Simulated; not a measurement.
Reactions of C4H6BCl (`BC=C(Cl)C=C`).

Program: an electronic-structure code. Geometries: PBE0-D4/def2-TZVP. ΔE: electronic, gas phase. CCSD(T)/CBS adds triple-zeta CCSD(T) − MP2 to the extrapolated MP2 energy (def2 sets, frozen cores). Double bonds are as drawn, so ΔE can hold a change between cis and trans. DFT in def2-TZVPP. def2 core potentials past Kr. For Sn outer-core shells are correlated without core-valence functions, which leaves a few kJ/mol of doubt a bond. Each species was taken in one conformer, which may not be the lowest.

| reaction | PBE-D4 (kJ/mol) | MP2/CBS(def2) (kJ/mol) | PBE0-D4 (kJ/mol) | CCSD(T)/CBS(def2) (kJ/mol) |
| --- | --- | --- | --- | --- |
| `B/C=C(\Cl)C=C` + `C=C(O)[SiH3]` → `BOC(=C)[SiH3]` + `C=CC(=C)Cl` | -103 | -112 | -107 | -115 |
| `B/C=C(\Cl)C=C` + `C[SiH](S)Cl` → `BS[SiH](C)Cl` + `C=CC(=C)Cl` | -63 | -65 | -63 | -66 |
| `B/C=C(\Cl)C=C` + `CC(C)N` → `BNC(C)C` + `C=CC(=C)Cl` | -125 | -126 | -126 | -128 |
| `B/C=C(\Cl)C=C` + `[SiH3]S` → `BS[SiH3]` + `C=CC(=C)Cl` | -63 | -65 | -64 | -66 |
| `B/C=C(\Cl)C=C` + `Cl[SiH2][SnH3]` → `B[SiH](Cl)[SnH3]` + `C=CC(=C)Cl` | 18 | 36 | 31 | 37 |

Largest T1 diagnostic: 0.014, for `BS[SiH3]`.

Wall-clock times of runs on species here (6 to 15 atoms): PBE-D4/def2-TZVPP single point (12 runs), 1.5 to 3.4 s each; PBE0-D4/def2-TZVP vibrational analysis (10 runs), 28 s to 3.6 min each. They ran on 2 to 4 threads of various AMD EPYC and Arm Neoverse processors (where recorded). Some hosts were shared, so the times are rough. The program was a development build.
